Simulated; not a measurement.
Cr(tmeda)(hfac)2 (C₁₆H₁₈CrF₁₂N₂O₄). Charge 0, multiplicity 3. Geometry r2SCAN-D4/def2-SVP; atoms count from 1.

Cartesian coordinates in Å:
```
Cr 0.0398 -0.0030 -0.0150
N -0.9319 -0.3292 1.8922
C -1.0897 -1.7625 2.2046
C -0.1773 0.3054 2.9925
C -2.2496 0.3246 1.7105
C -2.8243 0.0162 0.3370
N -1.9333 0.5194 -0.7353
C -2.0931 1.9748 -0.9179
C -2.2293 -0.1454 -2.0211
H -1.6024 -1.8838 3.1768
H -0.0961 -2.2284 2.2669
H -1.6547 -2.2786 1.4201
H -0.7216 0.1876 3.9478
H -0.0229 1.3671 2.7699
H 0.8070 -0.1768 3.0676
H -2.0959 1.4087 1.8256
H -2.9557 0.0056 2.5023
H -3.8377 0.4526 0.2389
H -2.9211 -1.0717 0.1987
H -3.1158 2.2016 -1.2722
H -1.3715 2.3242 -1.6698
H -1.8952 2.5150 0.0150
H -3.2639 0.0803 -2.3396
H -1.5226 0.2219 -2.7778
H -2.0894 -1.2273 -1.9180
O 1.7375 -0.5236 0.6949
C 2.2726 -1.6874 0.6242
C 3.6164 -1.7634 1.3233
F 3.4647 -1.4977 2.6379
F 4.4759 -0.8631 0.8322
F 4.1805 -2.9753 1.2190
C 1.7214 -2.8218 0.0094
C 0.4399 -2.7992 -0.5417
C -0.1797 -4.0590 -1.1107
F -0.6956 -3.8378 -2.3291
F -1.2015 -4.4655 -0.3219
F 0.6880 -5.0736 -1.2025
O -0.3820 -1.8066 -0.5444
H 2.2970 -3.7459 -0.0197
O 0.3088 1.8105 0.5747
C 1.0060 2.7019 -0.0419
C 1.1026 3.9964 0.7388
F 1.5567 3.7801 1.9828
F -0.1260 4.5509 0.8625
F 1.8973 4.9015 0.1560
C 1.5410 2.6034 -1.3265
C 1.3805 1.4428 -2.0983
C 1.8601 1.3981 -3.5364
F 2.7053 0.3811 -3.7403
F 2.4768 2.5303 -3.9063
F 0.8094 1.2194 -4.3645
O 0.8188 0.3512 -1.7246
H 2.0763 3.4538 -1.7468
```

Single mean-field runs in def2-SVP are fitted with def2-universal-jkfit. The charge 0 triplet is spin-contaminated (final ⟨S²⟩ up to 2.67, 2.00 for a pure state).

Q: Estimate the Mulliken populations of the heavy atoms from the PBE0/def2-SVP orbitals of the program.

A: 
| atom | charge (e) | spin (α − β) | d electrons |
| --- | --- | --- | --- |
| Cr1 | 0.76 | 2.87 | 4.36 |
| N2 | -0.53 | -0.04 | – |
| C3 | 0.06 | 0.00 | – |
| C4 | 0.07 | 0.00 | – |
| C5 | 0.09 | 0.00 | – |
| C6 | 0.09 | 0.00 | – |
| N7 | -0.53 | -0.04 | – |
| C8 | 0.06 | 0.00 | – |
| C9 | 0.07 | 0.00 | – |
| O26 | -0.39 | -0.02 | – |
| C27 | 0.06 | -0.22 | – |
| C28 | 0.62 | 0.00 | – |
| F29 | -0.19 | 0.00 | – |
| F30 | -0.17 | 0.00 | – |
| F31 | -0.18 | 0.00 | – |
| C32 | -0.10 | 0.13 | – |
| C33 | 0.08 | -0.20 | – |
| C34 | 0.61 | 0.00 | – |
| F35 | -0.18 | 0.00 | – |
| F36 | -0.19 | 0.00 | – |
| F37 | -0.17 | 0.00 | – |
| O38 | -0.43 | -0.06 | – |
| O40 | -0.44 | -0.06 | – |
| C41 | 0.08 | -0.20 | – |
| C42 | 0.61 | 0.00 | – |
| F43 | -0.18 | 0.00 | – |
| F44 | -0.20 | 0.00 | – |
| F45 | -0.17 | 0.00 | – |
| C46 | -0.10 | 0.13 | – |
| C47 | 0.06 | -0.22 | – |
| C48 | 0.62 | 0.00 | – |
| F49 | -0.17 | 0.00 | – |
| F50 | -0.18 | 0.00 | – |
| F51 | -0.19 | 0.00 | – |
| O52 | -0.39 | -0.02 | – |
Mulliken values depend strongly on the basis.

Q: Where does the spin sit?

A: Summed by element: Cr 2.87, N -0.09, C -0.57, H -0.02, O -0.16, F -0.03, of 2 unpaired in all. Largest on single atoms: Cr1 2.87, C47 -0.22, C27 -0.22.

Q: And the Mayer bond orders between heavy atoms (over 0.3)?

A: Cr1–N2 0.46 (2.17 Å); Cr1–N7 0.46 (2.16 Å); Cr1–O26 0.67 (1.91 Å); Cr1–O38 0.63 (1.93 Å); Cr1–O40 0.63 (1.93 Å); Cr1–O52 0.67 (1.91 Å); N2–C3 0.91 (1.48 Å); N2–C4 0.91 (1.48 Å); N2–C5 0.91 (1.48 Å); C5–C6 1.08 (1.52 Å); C6–N7 0.91 (1.48 Å); N7–C8 0.91 (1.48 Å); N7–C9 0.91 (1.48 Å); O26–C27 1.34 (1.28 Å); C27–C28 0.96 (1.52 Å); C27–C32 1.30 (1.40 Å); C28–F29 1.11 (1.35 Å); C28–F30 1.14 (1.34 Å); C28–F31 1.12 (1.34 Å); C32–C33 1.37 (1.40 Å); C33–C34 0.96 (1.51 Å); C33–O38 1.30 (1.29 Å); C34–F35 1.12 (1.34 Å); C34–F36 1.10 (1.35 Å); C34–F37 1.13 (1.34 Å); O40–C41 1.30 (1.29 Å); C41–C42 0.96 (1.51 Å); C41–C46 1.37 (1.40 Å); C42–F43 1.12 (1.34 Å); C42–F44 1.10 (1.35 Å); C42–F45 1.13 (1.34 Å); C46–C47 1.30 (1.40 Å); C47–C48 0.96 (1.52 Å); C47–O52 1.34 (1.28 Å); C48–F49 1.14 (1.34 Å); C48–F50 1.12 (1.34 Å); C48–F51 1.11 (1.35 Å).
